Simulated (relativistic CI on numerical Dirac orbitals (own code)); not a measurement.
## Hyperfine structure of Ac XXXVIII, mass number 227

Computed by Dirac-Coulomb-Breit CI, separate exchange-only KLI orbitals for each configuration, a model potential for QED, unscaled Slater integrals (own radial code, finite nucleus).

Configurations in the expansion (outside the closed core [Ar] 3d10 4p6 4d10): 4s²4f⁶, 4s²4f⁵5s, 4s²4f⁵5p, 4s4f⁷, 4s²4f⁵6s. Levels of other configurations are missing.

Nuclear spin I = 3/2, μ = 1.1 μN, Q = 1.74 b (tables of Stone and Pyykkö). The electronic factors are computed for point nuclear moments, without core polarisation or the Bohr-Weisskopf and QED corrections.

```csv
Level,E (eV),A (MHz),B (MHz)
4s²4f⁶ ⁷F2,11.2732,1742,5850
4s²4f⁶ ⁷F3,13.9814,2904,5460
```

Levels with J = 0, under 50 % of one LS term, or S terms without an open s electron are left out. Small factors come from cancelling terms and can be off by tens of per cent or more.

At this charge energies of transitions that change n are usually good to better than 1 %, and those within a shell (Δn = 0) to a few per cent. Terms inside the open d or f shell come out 10 to 20 % too wide with unscaled integrals.

**Question.** Give the hyperfine levels of 4s²4f⁶ ⁷F2 relative to its centre of gravity.

**Answer.** With K = F(F + 1) − I(I + 1) − J(J + 1), E = AK/2 + B[¾K(K + 1) − I(I + 1)J(J + 1)]/[2I(2I − 1)J(2J − 1)]: F = 1/2: -2718, F = 3/2: -5226, F = 5/2: -4529, F = 7/2: 6690 MHz.

LS names give the leading component of a level, which can be under half, so a name can repeat, a term be missing and a line seem to break the LS rules.

The run behind this needed 1.2 s (wall time) on one thread (processor not recorded).
